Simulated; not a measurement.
C₁₂H₄₂O₂₀Sn₁₂²⁺ (started as a model of: [(RSn)12O14(OH)6]2+, R = Me), 86 atoms. Hardware: 11 threads of AMD EPYC 7R13 on a shared host and a whole NVIDIA H100 80GB HBM3.

In the def2 sets Sn takes a core potential; there is no spin–orbit coupling. Correlated methods freeze 80 core orbitals; core or outer-core shells of Sn are correlated, in sets that lack core-valence functions. Single mean-field runs in def2-SVP, def2-mTZVP are fitted with def2-universal-jkfit.

(1) How many basis functions does each of these runs have, and roughly what does it cost? RPA@PBE/def2-SVP, charge 2 singlet, energy, from earlier orbitals; MP2/def2-SVP, charge 2 singlet, energy, from earlier orbitals; r2SCAN-D4/def2-SVP, charge 2 singlet, energy, from earlier orbitals; PBE0-D4/def2-SVP, charge 3 doublet at the geometry of the charge 2 singlet, energy; PBE-D4/def2-SVP, charge 1 doublet at the geometry of the charge 2 singlet, energy, from earlier orbitals; PBE-D4/def2-SVP, charge 2 singlet, relaxation, 34 steps; PBE-D4/def2-SVP, charge 3 doublet at the geometry of the charge 2 singlet, energy, from earlier orbitals; PBE0-D4/def2-SVP, charge 1 doublet at the geometry of the charge 2 singlet, energy; ωB97M-V/def2-SVP, charge 2 singlet, energy and forces, from earlier orbitals; r2SCAN-D4/def2-mTZVP, charge 2 singlet, energy, from earlier orbitals; PBE-D4/def2-SVP, charge 2 singlet, energy and forces, from earlier orbitals; ωB97M-V/def2-SVP, charge 3 doublet at the geometry of the charge 2 singlet, energy, from earlier orbitals.

Results:

(1) Other jobs shared the machine, so times can vary by a factor of up to 3.

| run | functions | fitting or Cholesky vectors | wall time | peak host memory (GiB) |
| --- | --- | --- | --- | --- |
| r2SCAN-D4/def2-SVP, charge 2 singlet, energy, from earlier orbitals | 970 | 5812 | 6.5 s | 1.6 |
| PBE-D4/def2-SVP, charge 2 singlet, energy and forces, from earlier orbitals | 970 | 5812 | 7.5 s | 1.6 |
| PBE-D4/def2-SVP, charge 1 doublet at the geometry of the charge 2 singlet, energy, from earlier orbitals | 970 | 5812 | 8.5 s | 1.8 |
| r2SCAN-D4/def2-mTZVP, charge 2 singlet, energy, from earlier orbitals | 1266 | 5812 | 11 s | 1.7 |
| PBE0-D4/def2-SVP, charge 1 doublet at the geometry of the charge 2 singlet, energy | 970 | 5812 | 16 s | 1.8 |
| MP2/def2-SVP, charge 2 singlet, energy, from earlier orbitals | 970 | 10603 | 19 s | 2.7 |
| PBE-D4/def2-SVP, charge 3 doublet at the geometry of the charge 2 singlet, energy, from earlier orbitals | 970 | 5812 | 19 s | 1.9 |
| RPA@PBE/def2-SVP, charge 2 singlet, energy, from earlier orbitals | 970 | 10603 | 23 s | 12 |
| ωB97M-V/def2-SVP, charge 2 singlet, energy and forces, from earlier orbitals | 970 | 5812 | 26 s | 8 |
| PBE0-D4/def2-SVP, charge 3 doublet at the geometry of the charge 2 singlet, energy | 970 | 5812 | 55 s | 1.9 |
| ωB97M-V/def2-SVP, charge 3 doublet at the geometry of the charge 2 singlet, energy, from earlier orbitals | 970 | 5812 | 69 s | 3.6 |
| PBE-D4/def2-SVP, charge 2 singlet, relaxation, 34 steps | 970 | 5812 | 2.9 min | 1.7 |
